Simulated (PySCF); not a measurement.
19F chemical shifts

Single conformer, one averaged value for each set of equivalent atoms, no solvent, non-relativistic Hamiltonian. Shielding tensors at PBE0/pcSseg-1 (GIAO); geometry: GFN2-xTB; PySCF 2.14.

Shieldings were converted by a linear fit to measured shifts: 19F (scatter 6.0 ppm rms, 7.0 ppm with the 5 outliers that the fit left out vs CFCl3, solution or neat liquid, with a term for F on sp3 carbon). Occasional misses reach two or three times the rms, and more in compound classes unlike the fitted ones.

(1) Give the 19F shifts of `C[C@](F)(CF)S(=O)(=O)Cl`, `Fc1cnc2cccc(Cl)c2n1`, `C[C@@H](C(F)F)[Si@H](C)N`.

(2) Order these by 19F shift, lowest first.
A. COc1cccc(F)p1
B. C=C[C@@](C)([SiH3])C(=S)CF
C. CC(C)(CF)S(=O)(=O)Cl
D. C/C(F)=P\c1ccoc1
E. CCS[SiH2]C1=CC[C@@H]1F
F. FC[C@@H]1C[C@@]12C[C@@H]2S[SiH3]

Answers

(1) 
| compound | environment | δ (ppm) |
| --- | --- | --- |
| [CH3:1][C@:2]([F:3])([CH2:4][F:5])[S:6](=[O:7])(=[O:8])[Cl:9] | F3: fluorine on an sp3 carbon | -149.9 |
| [CH3:1][C@:2]([F:3])([CH2:4][F:5])[S:6](=[O:7])(=[O:8])[Cl:9] | F5: fluorine on an sp3 carbon | -227.5 |
| Fc1cnc2cccc(Cl)c2n1 | aryl fluorine | -79.2 |
| [CH3:1][C@@H:2]([CH:3]([F:4])[F:5])[Si@H:6]([CH3:7])[NH2:8] | F5: fluorine of a CF2 group | -104.3 |
| [CH3:1][C@@H:2]([CH:3]([F:4])[F:5])[Si@H:6]([CH3:7])[NH2:8] | F4: fluorine of a CF2 group | -119.8 |

(2) C (-236.2 ppm, fluorine on an sp3 carbon), F (-211.1 ppm, fluorine on an sp3 carbon), B (-185.1 ppm, fluorine on an sp3 carbon), E (-169.8 ppm, fluorine on an sp3 carbon), A (-82.4 ppm, aryl fluorine), D (-38.5 ppm, fluorine bonded to C).

Timing: 9 timed runs behind this (PBE0/pcSseg-1 NMR shielding; inputs of 14 to 20 atoms) needed 26 s to 2.4 min of wall time each (median 49 s), on one thread of various Arm Neoverse and Intel Xeon processors (where recorded). Some hosts were shared with other jobs, which can slow a run.
